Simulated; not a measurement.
The same ligand exchange along the group C, Si, Sn.

Program: an electronic-structure code. Geometries: PBE0-D4/def2-TZVP. ΔE: electronic, gas phase. CBS: MP2 limit from def2 TZ/QZ plus the TZ coupled-cluster correction, frozen cores. This one scheme is used for every species. Functionals use def2-TZVPP. Elements past krypton have def2 core potentials. For Br, Sn outer-core shells are correlated without core-valence functions, which leaves a few kJ/mol of doubt a bond. Scalar relativity is left out up to krypton. One conformer a species, not always the lowest.

```json
{"reaction": "`OC(O)(F)Cl` + HBr → `OC(F)(Cl)Br` + H₂O", "CCSD(T)/CBS(def2) (kJ/mol)": "?"}
{"reaction": "`O[Si](O)(F)Cl` + HBr → `O[Si](F)(Cl)Br` + H₂O", "CCSD(T)/CBS(def2) (kJ/mol)": "22"}
{"reaction": "`[OH][Sn]([OH])([F])[Cl]` + HBr → `[OH][Sn]([F])([Cl])[Br]` + H₂O", "CCSD(T)/CBS(def2) (kJ/mol)": "-77"}
```

(1) Fill in the missing values. (Estimate.)

Largest T1 diagnostic: 0.014, for `[OH][Sn]([OH])([F])[Cl]`.

## Answers

(1) The calculation gave: `OC(O)(F)Cl` + HBr → `OC(F)(Cl)Br` + H₂O: +33.6 kJ/mol.

Wall-clock times of runs on species here: CCSD(T)/def2-TZVPP single point (8 runs), 0.3 s to 3.5 min each. They ran on 2 to 4 threads of various AMD EPYC and Arm Neoverse processors (where recorded), plus one NVIDIA H100 GPU for one of the runs. Some shared hosts and GPUs; development build.
